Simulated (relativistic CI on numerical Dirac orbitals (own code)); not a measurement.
What each ingredient does to the levels of Es XLIV

Base calculation: Dirac-Coulomb-Breit CI, separate exchange-only KLI orbitals for each configuration, model QED, unscaled Slater integrals.

Configurations in the expansion (outside the closed core [Ar] 3d10): 4s²4p⁶4d¹⁰4f¹⁰, 4s²4p⁶4d⁹4f¹¹, 4s²4p⁶4d¹⁰4f⁹5s, 4s²4p⁶4d⁸4f¹², 4s²4p⁶4d¹⁰4f⁸5s², 4s²4p⁶4d¹⁰4f⁹5p, 4s²4p⁵4d¹⁰4f¹¹, 4s²4p⁶4d¹⁰4f⁸5s5p, 4s²4p⁶4d⁹4f¹⁰5s, 4s²4p⁴4d¹⁰4f¹², 4s4p⁶4d¹⁰4f¹¹, 4s²4p⁵4d⁹4f¹², 4p⁶4d¹⁰4f¹², 4s4p⁶4d⁹4f¹², 4p⁶4d¹⁰4f¹¹5s, 4p⁶4d¹⁰4f¹¹5p. Levels of other configurations are missing.

Variants: (1) QED terms removed; (2) configuration mixing switched off. Shifts of the energy above 4s²4p⁶4d¹⁰4f¹⁰ ⁵I8, in cm⁻¹, for the lowest level and the first level of each name with at least 55 % of one term (blank where a level changes its place among those of its configuration and J or its character, or is not in the variant):

```json
{"Level": "4s²4p⁶4d¹⁰4f¹⁰ ⁵I8", "Base": "0", "Δ(1)": "0", "Δ(2)": "0"}
{"Level": "4s²4p⁶4d¹⁰4f¹⁰ ⁵I7", "Base": "141014", "Δ(1)": "-519", "Δ(2)": "-153"}
{"Level": "4s²4p⁶4d¹⁰4f¹⁰ ³L9", "Base": "208584", "Δ(1)": "-501", "Δ(2)": "-1382"}
{"Level": "4s²4p⁶4d¹⁰4f¹⁰ ³P0", "Base": "224176", "Δ(1)": "-124", "Δ(2)": "+10856"}
{"Level": "4s²4p⁶4d¹⁰4f¹⁰ ³M10", "Base": "235304", "Δ(1)": "-514", "Δ(2)": "-2342"}
{"Level": "4s²4p⁶4d¹⁰4f¹⁰ ³F2", "Base": "300089", "Δ(1)": "-554", "Δ(2)": "+7368"}
{"Level": "4s²4p⁶4d¹⁰4f¹⁰ ⁵I6", "Base": "307951", "Δ(1)": "-999", "Δ(2)": "+1414"}
{"Level": "4s²4p⁶4d¹⁰4f¹⁰ ⁵F2", "Base": "348578", "Δ(1)": "-1017", "Δ(2)": "+4284"}
{"Level": "4s²4p⁶4d¹⁰4f¹⁰ ³M9", "Base": "375364", "Δ(1)": "-1026", "Δ(2)": "-2012"}
```

At this charge energies of transitions that change n are usually good to better than 1 %, and those within a shell (Δn = 0) to a few per cent.

Ionisation energy from the two ground configurations alone: base 2125.29 eV. The NIST ASD value (theoretical) is 2040 eV. The gap of more than 2 % comes from missing correlation, or from a tabulated value that is itself an estimate.

LS names give the leading component of a level, which can be under half, so a name can repeat, a term be missing and a line seem to break the LS rules.

Cost: 3 timed runs behind this took 16 to 18 s of wall time each, on one thread (processor not recorded).
